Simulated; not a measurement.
Th XXXVI, configuration [Kr] 4d10 4f9.

All-electron calculation, Dirac Kohn-Sham, LB94 model potential, spin-unpolarised, spherical densities, finite nucleus; open shells fill j = l - 1/2 first; Fermi nuclear charge, rms radius 5.7848 fm. Program: a radial shooting solver on a logarithmic mesh with Libxc functionals.

Energy parts (hartree):
kinetic: 31464.2488
electron-nucleus: -64020.0361
Hartree: 7088.3258
(The LB94 potential has no energy functional, so no total or exchange-correlation energy is given.)

Orbitals (lengths in bohr, moments of r in powers of bohr; r(max) is where P^2 peaks):
| orbital | occ. | eigenvalue (hartree) | r(max) | <1/r> | small-component weight |
|---|---|---|---|---|---|
| 1s1/2 | 2 | -4088.489 | 0.008446 | 117.9 | 1.21e-01 |
| 2s1/2 | 2 | -795.1714 | 0.05014 | 29.70 | 2.84e-02 |
| 2p1/2 | 2 | -769.2076 | 0.03592 | 29.72 | 2.87e-02 |
| 2p3/2 | 4 | -642.0464 | 0.04463 | 22.26 | 2.44e-02 |
| 3s1/2 | 2 | -232.8628 | 0.1413 | 10.86 | 9.77e-03 |
| 3p1/2 | 2 | -220.8249 | 0.1308 | 10.79 | 9.75e-03 |
| 3p3/2 | 4 | -191.5539 | 0.1480 | 8.823 | 8.52e-03 |
| 3d3/2 | 4 | -171.9806 | 0.1140 | 8.725 | 8.41e-03 |
| 3d5/2 | 6 | -165.9517 | 0.1186 | 8.320 | 8.10e-03 |
| 4s1/2 | 2 | -89.25378 | 0.3112 | 4.772 | 3.69e-03 |
| 4p1/2 | 2 | -83.82829 | 0.3065 | 4.685 | 3.62e-03 |
| 4p3/2 | 4 | -75.76517 | 0.3386 | 4.009 | 3.16e-03 |
| 4d3/2 | 4 | -66.97267 | 0.3245 | 3.865 | 3.00e-03 |
| 4d5/2 | 6 | -65.41041 | 0.3336 | 3.725 | 2.89e-03 |
| 4f5/2 | 6 | -54.14238 | 0.2774 | 3.521 | 2.61e-03 |
| 4f7/2 | 3 | -53.70393 | 0.2811 | 3.470 | 2.57e-03 |

The highest occupied level is 4f7/2 at -1461.4 eV. Summed over all electrons, <r^2> = 4.085 bohr^2, which gives a Langevin (diamagnetic) susceptibility term of -3.24 x 10^-6 cm^3/mol. The electron density at the nucleus is 5.211e+06 e/bohr^3. For comparison, the ionisation energy in NIST's Atomic Spectra Database is 1460 eV (theoretical). In exact Kohn-Sham theory the highest level is minus the ionisation energy, but local and semilocal functionals leave it too shallow, through self-interaction and a potential that decays too fast; potentials with the right tail come closer. The density falls to 0.001 e/bohr^3 at r = 1.07 bohr.

Beside tabulated values, note that spin-unpolarised runs miss the spin-polarisation part of the exchange energy of open shells.

Run time: the run behind this needed 0.13 s (wall time) on one thread (processor not recorded).
